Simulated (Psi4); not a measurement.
H$_{5}$AlGeO$_{2}$S (SMILES [OH][Al]([OH])[S][GeH3]), singlet, geometry from GFN2-xTB (such geometries of metal compounds can be far from the true shape).

Input for Psi4:
```
memory 2 GB

molecule mol {
0 1
  Ge    1.468580    0.809917   -0.109488
  S     0.540796   -1.183646    0.096043
  Al   -1.552836   -0.513409    0.084210
  O    -2.781967   -1.587912    0.212344
  O    -1.623015    1.135029   -0.065806
  H     1.107897    1.501328   -1.393013
  H     1.165864    1.725391    1.041966
  H     2.947035    0.525883   -0.118548
  H    -3.309332   -2.367035    0.296593
  H    -2.132028    1.932807   -0.127099
}

set basis def2-sv(p)
set reference rks

energy('pbe')
print_variables()
```

Task: Predict the number of basis functions from PBE/def2-SV(P) run with Psi4.

Result: 106

Task: Predict the nuclear repulsion energy from PBE/def2-SV(P).

Result: 513.3932 Eh

Task: Give the dipole moment at the level PBE/def2-SV(P).

Result: 3.13 D

Task: Estimate the total energy that PBE/def2-SV(P) returns for this input.

Result: -2869.8410 Eh
